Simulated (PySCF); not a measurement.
Input of a run (PBE0-D3(BJ)/def2-SVP geometry optimisation, gas phase (PySCF 2.14.0)), started from GFN2-xTB:
```
{"job": {"xc": "PBE0", "basis": "def2-SVP", "d3": "d3bj", "grid": 1, "kind": "geom"}, "charge": 0, "multiplicity": 1}
C     -2.489754     0.088704    -0.392060
C     -1.559561     0.318554     0.800932
C     -0.131139     0.083026     0.402201
C      0.435666    -1.181703     0.499605
C      1.738033    -1.404728     0.090038
C      2.498857    -0.369913    -0.425541
C      1.931252     0.889307    -0.525061
Cl     2.865607     2.197200    -1.170129
C      0.629314     1.122221    -0.117884
H     -2.238581     0.767031    -1.204110
H     -2.392499    -0.931283    -0.756719
H     -3.524590     0.258469    -0.104553
H     -1.680549     1.342391     1.159099
H     -1.834605    -0.362340     1.608610
H     -0.148613    -1.996733     0.900970
H      2.168285    -2.391660     0.171649
H      3.515535    -0.534891    -0.745247
H      0.208583     2.112665    -0.203457
```

Output (energies in Eh, forces in Eh/bohr):
```
step   0  E = -769.60458585  max force = 0.012995
step   1  E = -769.60629274  max force = 0.002562
step   2  E = -769.60631160  max force = 0.000646
step   3  E = -769.60631068  max force = 0.000755
step   4  E = -769.60631515  max force = 0.000337
optimisation converged
```

Summarise the run.

The energy falls by 1.1 kcal/mol over 5 energy and gradient evaluations, the largest force component goes from 0.0130 to 3.4e-04 Eh/bohr, and the atoms move by 0.033 Å rms after alignment. Among the bonds, C1–H10, C1–H11, C1–H12, C4–H15, C5–H16, C6–H17 and C9–H18 change most and about equally (+0.012 to +0.013 Å). Bonds longer at the end by more than 0.005 Å: 15 of 18; shorter: 0. Among the angles that change most is C1–C2–C3, from 110.3° to 112.5°. The energy never rose by more than 1e-6 Eh on the way. The first step brought 99 % of the lowering.

What are the final bond lengths?

C1–C2 1.527 Å, C2–C3 1.506 Å, C3–C4 1.400 Å, C4–C5 1.393 Å, C5–C6 1.393 Å, C6–C7 1.393 Å, C7–Cl8 1.735 Å, C7–C9 1.393 Å, C3–C9 1.399 Å, C1–H10 1.101 Å, C1–H11 1.101 Å, C1–H12 1.101 Å, C2–H13 1.102 Å, C2–H14 1.102 Å, C4–H15 1.093 Å, C5–H16 1.093 Å, C6–H17 1.091 Å, C9–H18 1.092 Å. Numbering counts from 1 in the input's order; the species is `CCc1cccc(Cl)c1` (1-chloro-3-ethylbenzene).

The run used 175 basis functions and 33 SCF cycles in all.

Not checked by PBE0-D3(BJ)/def2-SVP frequencies. One conformer, not necessarily the lowest.

The values belong to the conformer `[CH3:1][CH2:2][c:3]1[cH:4][cH:5][cH:6][c:7]([Cl:8])[cH:9]1`: C1–C2–C3–C4 -89°.

The PBE0-D3(BJ)/def2-SVP geometry optimisation behind this (18 atoms in its input) took 74 s (wall time) on one thread (processor not recorded).
